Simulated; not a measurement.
`C/C=[C](\N)[AlH2]` + H₂ → `C/C=[CH]/[AlH2]` + NH₃  (hydrogenolysis of a C–N bond)

Isolated molecules relaxed with PBE0-D4/def2-TZVP; ΔE leaves out vibrations. CCSD(T)/CBS is the MP2 limit (def2-TZVPP, def2-QZVPP) plus CCSD(T) − MP2 in def2-TZVPP, frozen cores. This one scheme is used for every species. Double bonds are as drawn, so ΔE can hold a change between cis and trans. DFT in def2-TZVPP. One conformer a species, not always the lowest.

| level | ΔE (kcal/mol) |
| --- | --- |
| PBE-D4 | -13.2 |
| BLYP-D4 | -13.9 |
| B97M-V | -17.7 |
| r2SCAN0-D4 | -16.1 |
| B2PLYP | -17.6 |
| r2SCAN0 | -16.5 |
| CCSD/def2-TZVPP | -19.4 |
| CCSD/CBS(def2) | -19.1 |

Problem. What does CCSD(T)/CBS give? (An estimate is asked.)

Solution. Computed: -17.6 kcal/mol. The listed levels differ from it by 4.4, 3.7, -0.1, 1.5, 0.0, 1.1, -1.8, -1.5 kcal/mol.

Largest T1 diagnostic among the species: 0.011.

From PBE to PBE0 (25 % exact exchange), in def2-TZVPP and without D4, ΔE moves by −1.8 kcal/mol. Leaving LDA and LC-ωPBE aside and taking each functional with its dispersion term where it has one, the values, not all of them listed here, spread over 5.6 kcal/mol, from BHLYP-D4 to revPBE-D4. LDA lies +4.6 kcal/mol from PBE without D4.

CCSD(T)/CBS has its own doubt, a few kJ/mol and more with outer-core shells, so smaller differences from it don't rank the levels.

Wall times of runs on species here (2 to 13 atoms): revPBE-D4/def2-TZVPP single point (4 runs), 0.1 to 2.6 s each; BHLYP-D4/def2-TZVPP single point (4 runs), 0.1 to 3.3 s each; B97M-V/def2-TZVPP single point (4 runs), 0.15 to 12 s each; CCSD(T)/def2-TZVPP single point (4 runs), 0.1 s to 5.4 min each. They ran on 2 to 4 threads of AMD EPYC 7R13 or Arm Neoverse V2 (where recorded). Some hosts were shared with other jobs. The program was a development build.
